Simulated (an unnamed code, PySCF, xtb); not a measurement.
Reaction R1 → P1, each structure at its B3LYP-D3(BJ)/def2-TZVP stationary point, reached from a drawn start; harmonic modes at that level show minima.
R1, H8O2Sn2 (SMILES O.[SnH3][O][SnH3]) (charge 0, multiplicity 1):
| atom | x (Å) | y (Å) | z (Å) |
|---|---|---|---|
| O | 0.2110 | 0.1800 | -0.1503 |
| Sn | -1.5624 | -0.2285 | 0.6603 |
| H | -1.5252 | -1.8368 | 1.2205 |
| H | -2.7202 | 0.0782 | -0.5521 |
| H | -1.7079 | 0.8859 | 1.9632 |
| Sn | 1.7492 | 1.1802 | 0.5878 |
| H | 1.2644 | 2.8140 | 0.7529 |
| H | 2.9796 | 0.9725 | -0.5762 |
| H | 2.1443 | 0.4868 | 2.1032 |
| O | -0.3437 | -1.8697 | -1.8627 |
| H | 0.1166 | -1.1295 | -1.4212 |
| H | -0.6055 | -1.5335 | -2.7252 |
P1, H8O2Sn2 (SMILES [OH][SnH3].[OH][SnH3]) (charge 0, multiplicity 1, Z-matrix in Å and degrees):
```
O
H 1 0.9723
O 2 1.8992 1 136.51
H 3 0.9616 2 143.05 1 -151.95
Sn 1 1.9852 2 111.69 3 -104.32
H 5 1.7053 1 103.19 2 -172.07
Sn 3 2.0099 4 113.44 2 -128.86
H 7 1.7014 3 106.32 4 -139.00
H 7 1.7026 8 115.68 3 121.70
H 5 1.7120 6 112.74 1 -116.68
H 5 1.7124 6 112.16 10 -126.77
H 7 1.7227 8 110.85 9 126.90
```

P less R. No zero-point or thermal terms; no spin–orbit coupling. One arrangement of each flexible species, with no search for the lowest. No counterpoise correction.

The values were computed with the unnamed code (Gaussian orbitals); PySCF for the D3/D4 terms; xtb for the GFN methods. All values are computed, each at the level named. Elements past Kr take the def2 small-core potentials, without spin–orbit coupling.

### Question
One of these levels gives -1.87 kcal/mol for the reaction energy. Name it.
(A) HF/def2-QZVPPD
(B) GFN2-xTB
(C) BHLYP-D3(BJ)/def2-TZVPPD
(D) r2SCAN/def2-TZVPPD

### Answer
B, GFN2-xTB. The others give 2.66 (HF/def2-QZVPPD), 1.73 (r2SCAN/def2-TZVPPD), 2.30 (BHLYP-D3(BJ)/def2-TZVPPD)

The unnamed code is an electronic-structure program.
